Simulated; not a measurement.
## Relaxing a trial structure of CHAlFSi+

The starting geometry of this gas-phase singlet was optimised with GFN2-xTB.

| atom | x (Å) | y (Å) | z (Å) |
| --- | --- | --- | --- |
| C | 1.1410 | 0.3964 | -0.1475 |
| Al | -0.7024 | -0.2151 | -0.1373 |
| F | -2.2996 | -0.4320 | 0.1000 |
| Si | 1.4766 | -0.9823 | -1.2384 |
| H | 1.5293 | 1.2529 | 0.3867 |

Problem. Predict what becomes of its bonds when it is optimised with PBE0-D3(BJ)/def2-SVP.

Solution. A bond breaks, giving a structure given below by its coordinates. Contacts that open: Al2–Si4 (2.56 → 3.27 Å).

The energy falls by 0.44 eV over 13 steps:

```csv
step,E − E(last) (eV)
1,0.439
2,0.277
4,0.199
5,0.152
6,0.102
8,0.018
9,0.002
10,0.001
12,0.000
13,0.000
```

Final geometry (Å):

```xyz
5

C     0.9513    0.1280   -0.2971
Al   -0.8380   -0.0459    0.0227
F    -2.4296   -0.2795    0.2495
Si    2.0838   -0.7860   -1.2478
H     1.3773    1.0033    0.2363
```

Frequencies at the end are all real (lowest 88 cm⁻¹). Run with an electronic-structure code, 60 s on 1 thread of AMD EPYC (Zen 3) (shared host).
